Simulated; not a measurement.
Reaction (cleavage of the B–B bond): `OCBBCl` + acetic acid → `CC(=O)OBCl` + `BCO`

Gas-phase electronic energies from the program, PBE0-D4/def2-TZVP geometries. CCSD(T)/CBS adds triple-zeta CCSD(T) − MP2 to the extrapolated MP2 energy (def2 sets, frozen cores). DFT in def2-TZVPP. B3LYP here is the variant with VWN-RPA as its local correlation; programs differ in this. Each species was taken in one conformer, which may not be the lowest. Close contacts that the SMILES don't draw, and that count in the energies: B···O 1.69 Å in `OCBBCl`; O···B 1.68 Å in `BCO`.

`OCBBCl`:

Z-matrix (Å, degrees):
```
C
B 1 1.564
O 1 1.484 2 67.2
H 1 1.085 2 121.4 3 98.0
H 1 1.087 2 123.2 3 -101.5
B 2 1.669 1 116.3 3 98.0
H 2 1.195 1 117.4 3 -93.1
H 3 0.965 1 109.1 2 -100.2
Cl 6 1.752 2 121.5 1 117.8
H 6 1.206 2 124.5 1 -58.2
```

`CC(=O)O`:

Z-matrix (Å, degrees):
```
C
C 1 1.495
H 1 1.092 2 109.8
H 1 1.092 2 109.8 3 117.7
H 1 1.087 2 109.6 3 -121.2
O 2 1.200 1 126.0 3 121.1
O 2 1.346 1 111.6 3 -58.9
H 7 0.968 2 106.4 1 180.0
```

`CC(=O)OBCl`:

Cartesian coordinates in Å:
```
C 1.122 0.790 0.955
C -0.217 0.343 0.475
O -1.274 0.779 0.803
O -0.088 -0.710 -0.409
B -1.064 -1.026 -1.303
Cl -0.847 -2.498 -2.214
H 1.733 1.101 0.105
H 1.636 -0.049 1.428
H 1.008 1.609 1.660
H -2.009 -0.337 -1.500
```

`BCO`:

Cartesian coordinates in Å:
```
B -0.556 -0.059 -0.700
C -0.038 -0.327 0.737
O 0.584 0.876 0.097
H -1.550 0.580 -0.867
H -0.037 -0.640 -1.612
H 0.711 -1.082 0.960
H -0.570 0.013 1.619
H 1.456 0.639 -0.234
```

```
             level  ΔE (kcal/mol)  difference from CCSD(T)/CBS
            PBE-D4          -24.4                          3.5
         r2SCAN-D4          -26.9                          1.0
           PBE0-D4          -25.5                          2.4
          B3LYP-D4          -28.2                         -0.3
           ωB97X-V          -27.5                          0.4
           ωB97M-V          -28.3                         -0.4
            B2PLYP          -28.9                         -1.0
               PBE          -24.5                          3.4
            r2SCAN          -26.9                          1.0
              PBE0          -25.6                          2.3
             B3LYP          -28.4                         -0.5
     HF/def2-TZVPP          -31.8                         -3.9
    MP2/def2-TZVPP          -29.0                         -1.1
SCS-MP2/def2-TZVPP          -29.6                         -1.7
   CCSD/def2-TZVPP          -28.6                         -0.7
CCSD(T)/def2-TZVPP          -28.3                         -0.4
     HF/def2-QZVPP          -32.1                         -4.2
    MP2/def2-QZVPP          -28.9                         -1.0
SCS-MP2/def2-QZVPP          -29.4                         -1.5
      HF/CBS(def2)          -32.1                         -4.2
     MP2/CBS(def2)          -28.6                         -0.7
    CCSD/CBS(def2)          -28.1                         -0.2
       CCSD(T)/CBS          -27.9                            0
```

Largest T1 diagnostic among the species: 0.015.

From PBE to PBE0 (25 % exact exchange), in def2-TZVPP and without D4, ΔE moves by −1.1 kcal/mol. In def2-TZVPP, CCSD(T) changes the Hartree–Fock value by +3.5 kcal/mol (the triples alone add +0.3 kcal/mol) and MP2 changes it by +2.8 kcal/mol.

CCSD(T)/CBS has its own doubt, a few kJ/mol and more with outer-core shells, so smaller differences from it don't rank the levels.

Wall times of runs on species here (8 to 10 atoms): PBE-D4/def2-TZVPP single point (4 runs), 1.1 to 2.2 s each; B3LYP-D4/def2-TZVPP single point (4 runs), 1.5 to 3.8 s each; wB97X-V/def2-TZVPP single point (4 runs), 2.8 to 6 s each; wB97M-V/def2-TZVPP single point (4 runs), 3.6 to 8.5 s each; PBE0-D4/def2-TZVP relaxation (4 runs), 16 to 29 s each; PBE0-D4/def2-TZVP vibrational analysis (3 runs), 43 s to 2.2 min each. They ran on 2 to 4 threads of various AMD EPYC, Arm Neoverse and Intel Xeon processors (where recorded). Some hosts were shared with other jobs. The program was a development build.
